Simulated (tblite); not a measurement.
C5H13FSi.
Atom-mapped SMILES: `[CH3:1][CH2:2][SiH:3]([CH2:4][CH3:5])[CH2:6][F:7]` (hydrogens: H8, H9, H10 on C1; H11, H12 on C2; H13 on Si3; H14, H15 on C4; H16, H17, H18 on C5; H19, H20 on C6)

Structure used (GFN2-xTB), in Å, numbered top down from 1:
```xyz
20
C5H13FSi angstrom
C      2.5670   -0.8985    0.0773
C      1.8363    0.4189   -0.1566
Si     0.0302    0.3812    0.4532
C     -0.9756   -0.9486   -0.4743
C     -2.4310   -1.0359   -0.0202
C     -0.7155    2.1191    0.0882
F     -1.9876    2.2243    0.6185
H      2.0844   -1.7052   -0.4680
H      2.5647   -1.1550    1.1336
H      3.6016   -0.8344   -0.2550
H      1.8698    0.6549   -1.2221
H      2.3808    1.2167    0.3504
H     -0.0307    0.1697    1.9085
H     -0.9527   -0.7485   -1.5488
H     -0.5071   -1.9249   -0.3354
H     -2.9338   -0.0816   -0.1488
H     -2.9703   -1.7878   -0.5941
H     -2.4865   -1.3054    1.0315
H     -0.8166    2.3260   -0.9806
H     -0.1326    2.9256    0.5396
```

Computed with GFN2-xTB (tblite): harmonic, unscaled wavenumbers at the GFN2-xTB geometry, gas phase. This tight-binding method is rough: wavenumbers can miss measured ones by several per cent, in bad cases by 10 to 20. Modes of hydrogen on silicon can be 10 to 20 % off. One conformer, not necessarily the lowest.

Harmonic wavenumbers (cm⁻¹): 41.3, 46.1, 69.5, 108.1, 121.0, 166.7, 229.3, 252.4, 253.7, 270.5, 334.4, 606.6, 616.0, 647.8, 705.1, 719.8, 729.6, 748.2, 782.6, 976.9, 982.3, 1021.0, 1021.9, 1029.1, 1075.3, 1080.4, 1207.3, 1237.6, 1242.6, 1279.1, 1289.0, 1290.5, 1418.7, 1422.5, 1446.2, 1475.7, 1481.9, 1509.1, 1510.9, 1511.8, 1513.3, 2194.7, 2946.1, 2952.4, 2956.5, 2966.6, 2974.2, 2983.9, 3015.9, 3019.0, 3038.2, 3040.1, 3044.3, 3055.5.

A = 2551, B = 1326, C = 938.4 MHz; mass 120.077 u (most abundant isotopes); point group C1, symmetry number 1.

**Question.** What is the zero-point energy?

**Answer.** ½Σν̃ = 36830 cm⁻¹ = 105.30 kcal/mol.

**Question.** Give the ideal-gas entropy at 350 K and 1 bar in the rigid-rotor, harmonic-oscillator model (classical rotation).

**Answer.** Translation 41.09, rotation 29.48, vibration 40.22: S = 110.8 cal/(mol K).

**Question.** And Cp and H(350 K) − H(0)?

**Answer.** Cp = 44.26 cal/(mol K), of which vibrations give 36.31 (their classical limit is 54 R = 107.3); H(350 K) − H(0) = 9.64 kcal/mol without the zero-point energy, 6.86 from vibrations.

**Question.** Which modes carry the vibrational entropy at 350 K?

**Answer.** 41.3 cm⁻¹: 5.51; 46.1 cm⁻¹: 5.30; 69.5 cm⁻¹: 4.48; 108.1 cm⁻¹: 3.62; 121.0 cm⁻¹: 3.40; 166.7 cm⁻¹: 2.78 cal/(mol K); the other 48 give 15.14 together.

**Question.** How do the functions run with temperature in this model?

**Answer.** 
| T (K) | S (cal/(mol K)) | Cp (cal/(mol K)) | H − H(0) (kcal/mol) | G − H(0) (kcal/mol) | ln q(vib) |
| --- | --- | --- | --- | --- | --- |
| 50 | 60.1 | 15.3 | 0.56 | -2.45 | 0.91 |
| 100 | 72.8 | 21.5 | 1.49 | -5.79 | 2.63 |
| 298.15 | 104.1 | 39.3 | 7.48 | -23.56 | 8.90 |
| 373.15 | 113.7 | 46.4 | 10.69 | -31.73 | 11.03 |
| 500 | 128.9 | 57.4 | 17.30 | -47.13 | 14.49 |
| 750 | 155.4 | 73.5 | 33.81 | -82.75 | 20.96 |
| 1000 | 178.2 | 84.5 | 53.65 | -124.52 | 26.95 |

q(vib) and H(0) count from the zero-point level.

**Question.** What must be added to the electronic energy to get the Gibbs energy at 350 K and 1 bar?

**Answer.** ZPE + [H(350 K) − H(0)] − T·S = 105.30 + 9.64 − 38.78 = 76.16 kcal/mol.

**Question.** Blend soft modes into free rotors: weight 1/[1 + (100 cm⁻¹/ν̃)⁴] for the oscillator and the rest for a rotor with moment μB/(μ + B), μ = h/(8π²ν), B = 10⁻⁴⁴ kg m². What vibrational entropy results?

**Answer.** 35.82 cal/(mol K) in place of 40.22, which changes −T·S at 350 K by +1.54 kcal/mol.

Hindered rotation and anharmonicity are outside this model. Other conformers, if any are populated, would add a mixing term that is left out. The structure is chiral; the term R ln 2 for an equal mix with its mirror image is left out.

The GFN2-xTB harmonic vibrations run behind this (20 atoms in its input) took 1.2 s of wall time on one thread of Arm Neoverse N1. The host was shared, so the time is rough.
